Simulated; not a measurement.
Computed with an electronic-structure code on PBE0-D4/def2-TZVP structures; ΔE is electronic, products minus reactants. CCSD(T)/CBS is the MP2 limit (def2-TZVPP, def2-QZVPP) plus CCSD(T) − MP2 in def2-TZVPP, frozen cores. DFT in def2-TZVPP. B3LYP here is the variant with VWN-RPA as its local correlation; programs differ in this. For Ge outer-core shells are correlated without core-valence functions, which leaves a few kJ/mol of doubt a bond. Scalar relativity is left out up to krypton. One conformer a species, not always the lowest.

`C/C=N\[SiH3]` + `[OH][GeH]` → `[SiH3][O][GeH]` + `CC=N`  (ligand exchange at the Si–N bond)

Question: Is it downhill or uphill in electronic energy at CCSD(T)/CBS, and by how much? (Best estimate.)

Answer: the program gave: Downhill: ΔE = -0.65 eV.

Question: What do these levels give: B3LYP-D4, ωB97M-V, PBE-QIDH, revPBE, r2SCAN, r2SCANh, r2SCAN0, CAM-B3LYP, RPA@PBE/def2-TZVPP, HF/def2-TZVPP, MP2/def2-TZVPP, SCS-MP2/def2-TZVPP? (Best estimate.)

Answer: The calculation gave: B3LYP-D4 -0.62, ωB97M-V -0.63, PBE-QIDH -0.63, revPBE -0.54, r2SCAN -0.59, r2SCANh -0.60, r2SCAN0 -0.62, CAM-B3LYP -0.65, RPA@PBE/def2-TZVPP -0.67, HF/def2-TZVPP -0.79, MP2/def2-TZVPP -0.65, SCS-MP2/def2-TZVPP -0.69 eV.

Largest T1 diagnostic among the species: 0.016.

In def2-TZVPP, CCSD(T) changes the Hartree–Fock value by +0.13 eV (the triples alone add +0.03 eV) and MP2 changes it by +0.15 eV. From r2SCAN to r2SCAN0 (25 % exact exchange), in def2-TZVPP and without D4, ΔE moves by −0.04 eV. Leaving LDA and LC-ωPBE aside and taking each functional with its dispersion term where it has one, the values, not all of them listed here, spread over 0.20 eV, from BHLYP-D4 to revPBE-D4. LDA lies +0.05 eV from PBE without D4.

Wall times of runs on species here (4 to 11 atoms): revPBE-D4/def2-TZVPP single point (4 runs), 0.85 to 2.4 s each; LC-wPBE/def2-TZVPP single point (2 runs), 0.96 to 3.1 s each; wB97M-V/def2-TZVPP single point (4 runs), 3.1 to 11 s each; PBE0-D4/def2-TZVP vibrational analysis (4 runs), 14 s to 2.7 min each. They ran on 2 threads of AMD EPYC 7R13 or Intel Xeon at 2.8 GHz (where recorded). Some hosts were shared with other jobs. The program was a development build.
